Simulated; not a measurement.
Consider the cleavage of the Si–Si bond: `F[SiH](F)[Si](F)(F)F` + `CC(C)(C)N` → `CC(C)(C)N[Si](F)(F)F` + `F[SiH2]F`.

Calculated with an electronic-structure code (gas phase, PBE0-D4/def2-TZVP geometries, no zero-point term in ΔE). CCSD(T)/CBS is the MP2 limit (def2-TZVPP, def2-QZVPP) plus CCSD(T) − MP2 in def2-TZVPP, frozen cores. This one scheme is used for every species. Functionals use def2-TZVPP. One conformer a species, not always the lowest.

| level | ΔE (eV) |
| --- | --- |
| CAM-B3LYP-D4 | -1.16 |
| CCSD/CBS(def2) | -1.17 |

Problem. What does CCSD(T)/CBS give? (Best estimate.)

Solution. The program gave: -1.15 eV. The listed levels differ from it by -0.01, -0.02 eV.

Largest T1 diagnostic among the species: 0.013.

At CCSD(T), def2-SVP lies −0.11 eV from the extrapolated value and def2-TZVPP −0.02 eV. From r2SCAN to r2SCAN0 (25 % exact exchange), in def2-TZVPP and without D4, ΔE moves by −0.07 eV. Leaving LDA and LC-ωPBE aside and taking each functional with its dispersion term where it has one, the values, not all of them listed here, spread over 0.33 eV, from BHLYP-D4 to PBE-D4. LDA lies −0.19 eV from PBE without D4.

CCSD(T)/CBS has its own doubt, a few kJ/mol and more with outer-core shells, so smaller differences from it don't rank the levels.

Wall-clock times of runs on species here: CCSD(T)/def2-TZVPP single point (4 runs), 1.7 s to 10 min each. They ran on 4 to 5 threads of various AMD EPYC and Arm Neoverse processors (where recorded), plus one NVIDIA H100 GPU for one of the runs. Some shared hosts and GPUs; development build.
